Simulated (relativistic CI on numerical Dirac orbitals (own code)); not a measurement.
## Ra⁷⁷⁺: computed level list

Method of calculation: Dirac-Coulomb-Breit CI, KLI orbitals optimised for each configuration, a model potential for QED, unscaled Slater integrals (own radial code, finite nucleus).

Configuration list (outside the closed core [Ne]): 3s, 3p, 3d, 4s, 4p, 4d, 4f, 5s, 5p, 5d, 5f, 5g, 6s, 6p, 6d. Levels of other configurations are missing.

The lowest level is 3s 2S_1/2, with 100 % of that term; Hund's rules for 3s give 2S with J = 1/2, in agreement.

| No. | Configuration | Term | J | E (10³ cm⁻¹) | % | Lifetime (s) | jj configuration (%) |
| --- | --- | --- | --- | --- | --- | --- | --- |
| 1 | 3s | 2S | 1/2 | 0.0 | 100 |  | 3s (100) |
| 2 | 3p | 2P° | 1/2 | 1711.6 | 100 | 1.56e-11 | 3p1/2 (100) |
| 3 | 3p | 2P° | 3/2 | 8675.3 | 100 | 1.06e-13 | 3p3/2 (100) |
| 4 | 3d | 2D | 3/2 | 10540.8 | 100 | 1.42e-13 | 3d3/2 (100) |
| 5 | 3d | 2D | 5/2 | 12056.2 | 100 | 2.01e-12 | 3d5/2 (100) |
| 6 | 4s | 2S | 1/2 | 40279.8 | 100 | 6.14e-15 | 4s (100) |
| 7 | 4p | 2P° | 1/2 | 40981.7 | 100 | 5.15e-15 | 4p1/2 (100) |
| 8 | 4p | 2P° | 3/2 | 43834.1 | 100 | 1.08e-14 | 4p3/2 (100) |
| 9 | 4d | 2D | 3/2 | 44540.8 | 100 | 4.19e-15 | 4d3/2 (100) |
| 10 | 4d | 2D | 5/2 | 45195.3 | 100 | 3.86e-15 | 4d5/2 (100) |
| 11 | 4f | 2F° | 5/2 | 45551.7 | 100 | 1.82e-15 | 4f5/2 (100) |
| 12 | 4f | 2F° | 7/2 | 45841.3 | 100 | 1.90e-15 | 4f7/2 (100) |
| 13 | 5s | 2S | 1/2 | 58120.5 | 100 | 7.79e-15 | 5s (100) |
| 14 | 5p | 2P° | 1/2 | 58470.7 | 100 | 6.53e-15 | 5p1/2 (100) |
| 15 | 5p | 2P° | 3/2 | 59902.8 | 100 | 1.25e-14 | 5p3/2 (100) |
| 16 | 5d | 2D | 3/2 | 60248.2 | 100 | 5.55e-15 | 5d3/2 (100) |
| 17 | 5d | 2D | 5/2 | 60585.3 | 100 | 5.30e-15 | 5d5/2 (100) |
| 18 | 5f | 2F° | 5/2 | 60762.8 | 100 | 3.45e-15 | 5f5/2 (100) |
| 19 | 5f | 2F° | 7/2 | 60911.8 | 100 | 3.61e-15 | 5f7/2 (100) |
| 20 | 5g | 2G | 7/2 | 60935.9 | 100 | 6.12e-15 | 5g7/2 (100) |
| 21 | 5g | 2G | 9/2 | 61023.9 | 100 | 6.23e-15 | 5g9/2 (100) |
| 22 | 6s | 2S | 1/2 | 67535.3 | 100 | 1.10e-14 | 6s (100) |
| 23 | 6p | 2P° | 1/2 | 67734.0 | 100 | 9.25e-15 | 6p1/2 (100) |
| 24 | 6p | 2P° | 3/2 | 68551.1 | 100 | 1.66e-14 | 6p3/2 (100) |
| 25 | 6d | 2D | 3/2 | 68745.8 | 100 | 7.99e-15 | 6d3/2 (100) |
| 26 | 6d | 2D | 5/2 | 68941.2 | 100 | 7.85e-15 | 6d5/2 (100) |

Energies count from the lowest computed level; ° marks odd parity; lifetimes are radiative, by E1, M1, E2, M2 decay to levels of this space only. Filled j subshells are mostly left out of the jj labels.

The mean weight of the leading LS term, summed over parents, in these 26 levels is 100 %, and that of the leading jj configuration (from the same eigenvectors) 100 %.

At this charge energies of transitions that change n are usually good to better than 1 %, and those within a shell (Δn = 0) to a few per cent.

The run behind this took 0.93 s of wall time on one thread (processor not recorded).
